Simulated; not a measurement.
Cu2(O2CCF3)4(NCMe)2 (C₁₂H₆Cu₂F₁₂N₂O₈). Total charge 0; triplet. Geometry PBE-D4/def2-SVP.

```xyz
42

Cu   -0.3216   -0.9054   -1.0294
N    -0.4913   -1.4522   -3.1316
C     0.1894   -1.0703   -4.0027
C     1.0867   -0.5376   -5.0099
Cu    0.3054    0.0204    1.3714
N     0.4923    1.0496    3.2829
C    -0.1385    1.9684    3.6375
C    -0.9716    3.1045    3.9822
O    -1.4369    0.7669   -1.2232
C    -1.6795    1.4489   -0.1916
C    -2.6758    2.6245   -0.4095
F    -2.8713    3.3269    0.7266
F    -2.1940    3.4657   -1.3442
F    -3.8652    2.1554   -0.8236
O    -1.2281    1.3138    0.9771
O     1.3147    0.1886   -1.5833
C     1.8092    1.0526   -0.8110
C     2.9073    1.9699   -1.4235
F     4.0856    1.7473   -0.8149
F     2.5743    3.2632   -1.2599
F     3.0652    1.7407   -2.7446
O     1.5475    1.2818    0.4004
O    -1.8361   -1.8079   -0.0783
C    -1.8336   -1.8641    1.1812
C    -2.9930   -2.6756    1.8302
F    -3.5815   -3.4914    0.9462
F    -2.5388   -3.4096    2.8597
F    -3.9189   -1.8086    2.2978
O    -1.0438   -1.3245    2.0045
O     0.9033   -2.4144   -0.5283
C     1.6679   -2.3068    0.4699
C     2.6709   -3.4855    0.6418
F     3.5870   -3.2236    1.5830
F     3.3066   -3.7253   -0.5211
F     1.9931   -4.5959    0.9964
O     1.7176   -1.4005    1.3448
H     0.5222    0.0096   -5.7902
H     1.7840    0.1617   -4.5038
H     1.6689   -1.3506   -5.4862
H    -1.5943    2.8795    4.8702
H    -0.3516    3.9983    4.1909
H    -1.6335    3.3118    3.1160
```

Single mean-field runs in def2-SVP, def2-mTZVP are fitted with def2-universal-jkfit. The order of the spin states hangs on the level: the singlet lies 0.11 eV below the triplet at LDA (SPW92)/def2-SVP, but 0.05 eV above it at PBE-D4/def2-SVP.

Task: Estimate the α-spin orbital energies around the gap (eV) with LDA (SPW92)/def2-SVP, PBE-D4/def2-SVP, revPBE-D4/def2-SVP, r2SCAN-D4/def2-mTZVP, r2SCANh-D4/def2-SVP.

Result: 
```json
{"orbital": "HOMO−13", "LDA (SPW92)/def2-SVP": "-8.43", "PBE-D4/def2-SVP": "-8.19", "revPBE-D4/def2-SVP": "-8.12", "r2SCAN-D4/def2-mTZVP": "-9.05", "r2SCANh-D4/def2-SVP": "-9.72"}
{"orbital": "HOMO−12", "LDA (SPW92)/def2-SVP": "-8.41", "PBE-D4/def2-SVP": "-8.19", "revPBE-D4/def2-SVP": "-8.11", "r2SCAN-D4/def2-mTZVP": "-8.90", "r2SCANh-D4/def2-SVP": "-9.52"}
{"orbital": "HOMO−11", "LDA (SPW92)/def2-SVP": "-8.24", "PBE-D4/def2-SVP": "-7.98", "revPBE-D4/def2-SVP": "-7.90", "r2SCAN-D4/def2-mTZVP": "-8.63", "r2SCANh-D4/def2-SVP": "-9.40"}
{"orbital": "HOMO−10", "LDA (SPW92)/def2-SVP": "-8.22", "PBE-D4/def2-SVP": "-7.97", "revPBE-D4/def2-SVP": "-7.89", "r2SCAN-D4/def2-mTZVP": "-8.62", "r2SCANh-D4/def2-SVP": "-9.19"}
{"orbital": "HOMO−9", "LDA (SPW92)/def2-SVP": "-8.03", "PBE-D4/def2-SVP": "-7.81", "revPBE-D4/def2-SVP": "-7.74", "r2SCAN-D4/def2-mTZVP": "-8.54", "r2SCANh-D4/def2-SVP": "-9.18"}
{"orbital": "HOMO−8", "LDA (SPW92)/def2-SVP": "-7.75", "PBE-D4/def2-SVP": "-7.52", "revPBE-D4/def2-SVP": "-7.45", "r2SCAN-D4/def2-mTZVP": "-8.19", "r2SCANh-D4/def2-SVP": "-8.97"}
{"orbital": "HOMO−7", "LDA (SPW92)/def2-SVP": "-7.63", "PBE-D4/def2-SVP": "-7.42", "revPBE-D4/def2-SVP": "-7.35", "r2SCAN-D4/def2-mTZVP": "-8.17", "r2SCANh-D4/def2-SVP": "-8.87"}
{"orbital": "HOMO−6", "LDA (SPW92)/def2-SVP": "-7.59", "PBE-D4/def2-SVP": "-7.38", "revPBE-D4/def2-SVP": "-7.31", "r2SCAN-D4/def2-mTZVP": "-8.13", "r2SCANh-D4/def2-SVP": "-8.85"}
{"orbital": "HOMO−5", "LDA (SPW92)/def2-SVP": "-7.58", "PBE-D4/def2-SVP": "-7.35", "revPBE-D4/def2-SVP": "-7.28", "r2SCAN-D4/def2-mTZVP": "-8.08", "r2SCANh-D4/def2-SVP": "-8.69"}
{"orbital": "HOMO−4", "LDA (SPW92)/def2-SVP": "-7.39", "PBE-D4/def2-SVP": "-7.18", "revPBE-D4/def2-SVP": "-7.11", "r2SCAN-D4/def2-mTZVP": "-7.93", "r2SCANh-D4/def2-SVP": "-8.68"}
{"orbital": "HOMO−3", "LDA (SPW92)/def2-SVP": "-7.38", "PBE-D4/def2-SVP": "-7.17", "revPBE-D4/def2-SVP": "-7.09", "r2SCAN-D4/def2-mTZVP": "-7.91", "r2SCANh-D4/def2-SVP": "-8.65"}
{"orbital": "HOMO−2", "LDA (SPW92)/def2-SVP": "-6.87", "PBE-D4/def2-SVP": "-6.71", "revPBE-D4/def2-SVP": "-6.65", "r2SCAN-D4/def2-mTZVP": "-7.52", "r2SCANh-D4/def2-SVP": "-8.63"}
{"orbital": "HOMO−1", "LDA (SPW92)/def2-SVP": "-6.71", "PBE-D4/def2-SVP": "-6.56", "revPBE-D4/def2-SVP": "-6.50", "r2SCAN-D4/def2-mTZVP": "-7.36", "r2SCANh-D4/def2-SVP": "-8.18"}
{"orbital": "HOMO", "LDA (SPW92)/def2-SVP": "-6.19", "PBE-D4/def2-SVP": "-6.05", "revPBE-D4/def2-SVP": "-5.98", "r2SCAN-D4/def2-mTZVP": "-6.84", "r2SCANh-D4/def2-SVP": "-7.62"}
{"orbital": "LUMO", "LDA (SPW92)/def2-SVP": "-2.27", "PBE-D4/def2-SVP": "-1.93", "revPBE-D4/def2-SVP": "-1.81", "r2SCAN-D4/def2-mTZVP": "-2.12", "r2SCANh-D4/def2-SVP": "-1.55"}
{"orbital": "LUMO+1", "LDA (SPW92)/def2-SVP": "-2.18", "PBE-D4/def2-SVP": "-1.84", "revPBE-D4/def2-SVP": "-1.72", "r2SCAN-D4/def2-mTZVP": "-1.97", "r2SCANh-D4/def2-SVP": "-1.42"}
{"orbital": "LUMO+2", "LDA (SPW92)/def2-SVP": "-2.13", "PBE-D4/def2-SVP": "-1.79", "revPBE-D4/def2-SVP": "-1.67", "r2SCAN-D4/def2-mTZVP": "-1.93", "r2SCANh-D4/def2-SVP": "-1.36"}
{"orbital": "LUMO+3", "LDA (SPW92)/def2-SVP": "-1.99", "PBE-D4/def2-SVP": "-1.66", "revPBE-D4/def2-SVP": "-1.55", "r2SCAN-D4/def2-mTZVP": "-1.74", "r2SCANh-D4/def2-SVP": "-1.22"}
{"orbital": "LUMO+4", "LDA (SPW92)/def2-SVP": "-1.50", "PBE-D4/def2-SVP": "-1.28", "revPBE-D4/def2-SVP": "-1.19", "r2SCAN-D4/def2-mTZVP": "-1.29", "r2SCANh-D4/def2-SVP": "-0.84"}
{"orbital": "LUMO+5", "LDA (SPW92)/def2-SVP": "-1.49", "PBE-D4/def2-SVP": "-1.27", "revPBE-D4/def2-SVP": "-1.18", "r2SCAN-D4/def2-mTZVP": "-1.29", "r2SCANh-D4/def2-SVP": "-0.83"}
{"orbital": "β HOMO", "LDA (SPW92)/def2-SVP": "-6.49", "PBE-D4/def2-SVP": "-6.29", "revPBE-D4/def2-SVP": "-6.21", "r2SCAN-D4/def2-mTZVP": "-6.82", "r2SCANh-D4/def2-SVP": "-7.97"}
{"orbital": "β LUMO", "LDA (SPW92)/def2-SVP": "-5.93", "PBE-D4/def2-SVP": "-5.54", "revPBE-D4/def2-SVP": "-5.44", "r2SCAN-D4/def2-mTZVP": "-5.61", "r2SCANh-D4/def2-SVP": "-5.13"}
```

Timing: 5 timed runs behind this (inputs of 42 atoms) took 8 to 19 s of wall time each (median 12 s), on one NVIDIA H100 GPU, with 2 threads of AMD EPYC 7R13. Of these: revPBE-D4/def2-SVP single point, 11 s; PBE-D4/def2-SVP single point, 12 s; r2SCAN-D4/def2-mTZVP single point, 17 s; r2SCANh-D4/def2-SVP single point, 19 s. Launch command: `dft run in.yaml --threads 2 --pin off --events-out ev --progress --plain --max-ram 32768MiB --backend cuda --devices 0, --max-vram 18GiB`. This isn't a like-for-like benchmark. The hosts and some GPUs were shared with other jobs. The program was a development build.
